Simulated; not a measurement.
Values are calculated unless marked as measured or tabulated.
Kinetic energies: the exact non-interacting value of the Kohn-Sham orbitals and orbital-free approximations, in hartree. Species: K [Ar] 4s1; Tl+ [Hg]; Mc [Rn] 5f14 6d10 7s2 7p3; Ac+ [Rn] 7s2. Code: a radial shooting solver on a logarithmic mesh with Libxc functionals. Model: non-relativistic Kohn-Sham, exchange-only PBE, spin-polarised, spherical densities, point nucleus. Every spin shell is full or empty, so the densities are truly spherical. Functionals are evaluated on that one density, not self-consistently.

| functional | K | Tl+ | Mc | Ac+ |
|---|---|---|---|---|
| exact | 598.980 | 18960.4 | 43581.9 | 23720.4 |
| Thomas-Fermi | 557.10 | 18089 | 41794 | 22666 |
| von Weizsacker | 344.48 | 6684.4 | 13650 | 8101.1 |
| TF + vW | 901.58 | 24773 | 55444 | 30767 |
| TF + vW/9 | 595.38 | 18831 | 43311 | 23566 |
| TF + vW/5 | 626.00 | 19426 | 44524 | 24286 |
| LC94 | 599.73 | 18964 | 43598 | 23730 |
| APBEK | 600.45 | 18969 | 43602 | 23735 |
| revAPBEK | 602.37 | 18995 | 43651 | 23765 |
| Perdew 92 | 595.45 | 18833 | 43313 | 23568 |
| Thakkar | 598.09 | 18812 | 43201 | 23532 |
| Pearson | 590.55 | 18802 | 43260 | 23533 |
| PG1 | 736.29 | 21301 | 48284 | 26546 |
| DePristo-Kress | 599.30 | 18923 | 43492 | 23676 |
| Ernzerhof | 598.63 | 18871 | 43386 | 23613 |

Run times: 4 timed runs behind this needed 0.1 to 0.25 s of wall time each, on one thread (processor not recorded).
